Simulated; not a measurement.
The numbers below are computed, except where a source is named.
Species: Cm4+. Configuration: [Rn] 5f6. Level of theory: Dirac Kohn-Sham, RPBE, spin-unpolarised, spherical densities, point nucleus; open shells are shared between the two j in proportion to 2j + 1 (a radial shooting solver on a logarithmic mesh with Libxc functionals). Some entries of the table are withheld. Estimate them.

| orbital | occ. | eigenvalue (Ry) | <r> (bohr) | <1/r> (bohr^-1) |
|---|---|---|---|---|
| 1s1/2 | 2 | -9458.350 | 0.01278 | 133.4 |
| 2s1/2 | 2 | (1) | 0.05281 | 34.02 |
| 2p1/2 | 2 | -1735.377 | 0.04253 | 33.86 |
| 2p3/2 | 4 | -1386.680 | 0.05334 | 23.94 |
| 3s1/2 | 2 | -462.4891 | 0.1378 | 12.30 |
| 3p1/2 | 2 | -434.1596 | 0.1292 | 12.17 |
| 3p3/2 | 4 | -352.9011 | 0.1486 | 9.546 |
| 3d3/2 | 4 | -309.1581 | 0.1278 | 9.450 |
| 3d5/2 | 6 | -293.1038 | 0.1334 | 8.946 |
| 4s1/2 | 2 | (2) | 0.2984 | 5.272 |
| 4p1/2 | 2 | (3) | (4) | 5.152 |
| 4p3/2 | 4 | (5) | (6) | 4.251 |
| 4d3/2 | 4 | -68.47813 | 0.3287 | 4.075 |
| 4d5/2 | 6 | -64.56215 | 0.3396 | 3.898 |
| 4f5/2 | 6 | -37.99955 | 0.3250 | 3.647 |
| 4f7/2 | 8 | -36.94208 | 0.3303 | 3.581 |
| 5s1/2 | 2 | -30.37523 | 0.6133 | 2.369 |
| 5p1/2 | 2 | -25.21697 | 0.6348 | 2.254 |
| 5p3/2 | 4 | -19.82371 | 0.7140 | 1.916 |
| 5d3/2 | 4 | -12.31298 | 0.7873 | 1.700 |
| 5d5/2 | 6 | -11.50448 | 0.8144 | 1.631 |
| 6s1/2 | 2 | -6.93792 | 1.324 | 1.015 |
| 6p1/2 | 2 | -5.36453 | 1.455 | (7) |
| 6p3/2 | 4 | -4.40264 | 1.662 | (8) |
| 5f5/2 | 2.57143 | -3.42610 | 1.136 | (9) |
| 5f7/2 | 3.42857 | -3.31363 | 1.162 | (10) |

Answer. 
(1) 2s1/2 eigenvalue (Ry): -1798.075
(2) 4s1/2 eigenvalue (Ry): -123.1892
(3) 4p1/2 eigenvalue (Ry): -110.2969
(4) 4p1/2 <r> (bohr): 0.2961
(5) 4p3/2 eigenvalue (Ry): -88.65566
(6) 4p3/2 <r> (bohr): 0.3337
(7) 6p1/2 <1/r> (bohr^-1): 0.9121
(8) 6p3/2 <1/r> (bohr^-1): 0.7776
(9) 5f5/2 <1/r> (bohr^-1): 1.155
(10) 5f7/2 <1/r> (bohr^-1): 1.128

Cost: the calculation behind this took 0.29 s of wall time on one thread of Arm Neoverse N1. The host was shared, so the time is rough.
